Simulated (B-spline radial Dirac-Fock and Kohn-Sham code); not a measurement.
Model: relaxed Dirac-Fock hole states (ΔSCF) with Breit and QED corrections and a finite nucleus. Program: a B-spline atomic structure program. Free neutral atoms.

Q: Order these X-ray lines by photon energy, lowest first.
A. Am Lβ6
B. Ra Lα2
C. Np Lβ5
D. Hf Lα1
E. Tl Lβ3
F. Pa Lγ6

A: D (7898.4 eV), B (12194.1 eV), E (12391.3 eV), A (16882.0 eV), C (17505.6 eV), F (20212.5 eV).

Values without a named source are computed, but for edge energies of neutral atoms, which are taken from tables.
